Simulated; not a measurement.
SiHMe2(N(SiMe3)2) (C₈H₂₅NSi₃), 37 atoms. Hardware: 2 threads of AMD EPYC 7R13 on a shared host and a share (18 GiB) of an NVIDIA H100 80GB HBM3.

Correlated methods freeze 24 core orbitals. Single mean-field runs in def2-TZVP are fitted with def2-universal-jkfit.

Problem. How many basis functions does each of these runs have, and roughly what does it cost? r2SCAN-D4/def2-TZVP, charge 0 singlet, energy, from earlier orbitals; PBE-D4/def2-TZVP, charge 0 triplet at the geometry of the charge 0 singlet, energy, from earlier orbitals; PBE0-D4/def2-TZVP, charge 0 singlet, energy and forces, from earlier orbitals; RPA@PBE/def2-TZVP, charge 0 singlet, energy, from earlier orbitals; HSE06-D4/def2-TZVP, charge 0 singlet, energy, from earlier orbitals; PBE0-D4/def2-SVP, charge 0 singlet, energy, from earlier orbitals; CCSD(T)/def2-SVP, charge 0 singlet, energy, from earlier orbitals; PBE0-D4/def2-TZVP, charge 0 triplet at the geometry of the charge 0 singlet, energy; PBE-D4/def2-TZVP, charge 0 singlet, energy and forces, from earlier orbitals; PBE-D4/def2-TZVP, charge 1 doublet at the geometry of the charge 0 singlet, energy, from earlier orbitals; r2SCAN-D4/def2-TZVP, charge 0 triplet at the geometry of the charge 0 singlet, energy, from earlier orbitals; PBE0-D4/def2-TZVP, charge 1 doublet at the geometry of the charge 0 singlet, energy.

Solution. Other jobs shared the machine, so times can vary by a factor of up to 3.

| run | functions | fitting or Cholesky vectors | wall time | peak host memory (GiB) |
| --- | --- | --- | --- | --- |
| PBE0-D4/def2-SVP, charge 0 singlet, energy, from earlier orbitals | 305 | 3474 | 1.9 s | 0.96 |
| HSE06-D4/def2-TZVP, charge 0 singlet, energy, from earlier orbitals | 540 | 1511 | 2.7 s | 0.99 |
| r2SCAN-D4/def2-TZVP, charge 0 singlet, energy, from earlier orbitals | 540 | 1511 | 2.9 s | 1 |
| PBE0-D4/def2-TZVP, charge 0 singlet, energy and forces, from earlier orbitals | 540 | 1511 | 3.3 s | 1.1 |
| PBE-D4/def2-TZVP, charge 0 singlet, energy and forces, from earlier orbitals | 540 | 1511 | 3.5 s | 1 |
| PBE0-D4/def2-TZVP, charge 0 triplet at the geometry of the charge 0 singlet, energy | 540 | 1511 | 4.6 s | 1.1 |
| RPA@PBE/def2-TZVP, charge 0 singlet, energy, from earlier orbitals | 540 | 3660 | 5.5 s | 3.4 |
| PBE-D4/def2-TZVP, charge 0 triplet at the geometry of the charge 0 singlet, energy, from earlier orbitals | 540 | 1511 | 5.5 s | 1.1 |
| PBE-D4/def2-TZVP, charge 1 doublet at the geometry of the charge 0 singlet, energy, from earlier orbitals | 540 | 1511 | 6.5 s | 1.1 |
| PBE0-D4/def2-TZVP, charge 1 doublet at the geometry of the charge 0 singlet, energy | 540 | 1511 | 7.5 s | 1.1 |
| r2SCAN-D4/def2-TZVP, charge 0 triplet at the geometry of the charge 0 singlet, energy, from earlier orbitals | 540 | 1511 | 8.5 s | 1.3 |
| CCSD(T)/def2-SVP, charge 0 singlet, energy, from earlier orbitals | 305 | 3119 | 21 s | 0.93 |
